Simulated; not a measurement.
Reactions of `NC[SiH2]S`.

Program: an electronic-structure code. Geometries: PBE0-D4/def2-TZVP. ΔE: electronic, gas phase. CBS: MP2 limit from def2 TZ/QZ plus the TZ coupled-cluster correction, frozen cores. This one scheme is used for every species. DFT in def2-TZVPP. One conformer a species, not always the lowest.

```
                                                 reaction  ωB97M-V (kJ/mol)  PBE0-D4 (kJ/mol)  B2PLYP (kJ/mol)  CCSD(T)/CBS(def2) (kJ/mol)
                                `NC[SiH2]S` → `NCS[SiH3]`                44                40               41                          42
 `NC[SiH2]S` + `[NH2][AlH2]` → `NC[SiH2][NH][AlH2]` + H₂S                 5                11                5                           4
      `NC[SiH2]S` + `FB[SiH3]` → `NC[SiH2]BF` + `[SiH3]S`                 9                 9                8                           9
              `NC[SiH2]S` + `C=N` → `C=N[SiH2]S` + CH₃NH₂               -48               -47              -54                         -49
    `NC[SiH2]S` + dimethylamine → `CN(C)[SiH2]S` + CH₃NH₂               -68               -66              -70                         -70
                   `NC[SiH2]S` + HCl → `NC[SiH2]Cl` + H₂S               -45               -40              -44                         -42
                      `NC[SiH2]S` + H₂ → `NC[SiH3]` + H₂S                40                43               36                          42
                 `NC[SiH2]S` + CH₃OH → `OCC[SiH2]S` + NH₃               -65               -63              -60                         -67
            `NC[SiH2]S` + `BNC` → `BN(C)[SiH2]S` + CH₃NH₂               -44               -40              -44                         -47
`NC[SiH2]S` + `O[SiH](F)F` → `F[SiH](F)O[SiH2]S` + CH₃NH₂              -118              -113             -125                        -121
```

Largest T1 diagnostic: 0.014, for `FB[SiH3]`.

Wall-clock times of runs on species here (2 to 14 atoms): PBE0-D4/def2-TZVPP single point (24 runs), 0.05 to 4.9 s each; B97M-V/def2-TZVPP single point (17 runs), 0.15 to 7.5 s each; wB97M-V/def2-TZVPP single point (24 runs), 0.15 to 18 s each; PBE0-D4/def2-TZVP relaxation (24 runs), 0.15 s to 3.1 min each; CCSD(T)/def2-TZVPP single point (24 runs), 0.1 s to 16 min each; PBE0-D4/def2-TZVP vibrational analysis (17 runs), 0.15 s to 2 min each. They ran on 2 to 4 threads of various AMD EPYC, Arm Neoverse and Intel Xeon processors (where recorded). Some hosts were shared, and the program was a development build.
